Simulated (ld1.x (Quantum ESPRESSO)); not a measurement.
## osmium: PAW pseudisation with LDA (PZ), fully relativistic reference atom.

ld1.x (Quantum ESPRESSO) 7.5 input, shortened:

```
&input
   title='Os', zed=76., rel=2, dft='PZ', iswitch=3,
   config='[Xe] 4f14 5d6.5 6s1.5 6p0', rel_dist='average'
 /
 &inputp
   pseudotype=3, lpaw=.true., tm=.true., lloc=-1, rcloc=2.90,
   nlcc=.true., new_core_ps=.true., rcore=2.10,
   which_augfun='PSQ', rmatch_augfun_nc=.true.
 /
6
6S  1  0   1.50   0.00  2.30  2.80  0.0
6S  1  0   0.00   1.80  2.30  2.80  0.0
6P  2  1   0.00   0.00  2.20  3.00  0.0
6P  2  1   0.00   0.25  2.20  3.00  0.0
5D  3  2   6.50   0.00  2.05  2.40  0.0
5D  3  2   0.00   2.70  2.05  2.40  0.0
 &test
   configts(1)='5d6.5 6s1.5 6p0'
 /
```

Open shells are filled in proportion to 2j + 1 (rel_dist='average').

(1) Is a potential produced?

## Answers

(1) No. ld1.x (Quantum ESPRESSO) 7.5 stopped with "new_paw_hamiltonian: negative rho": the spherical valence density built from the smooth waves and the augmentation charge turned negative at some radius.

Time and hardware: the run behind this lasted 0.3 s of wall time on one thread (processor not recorded).
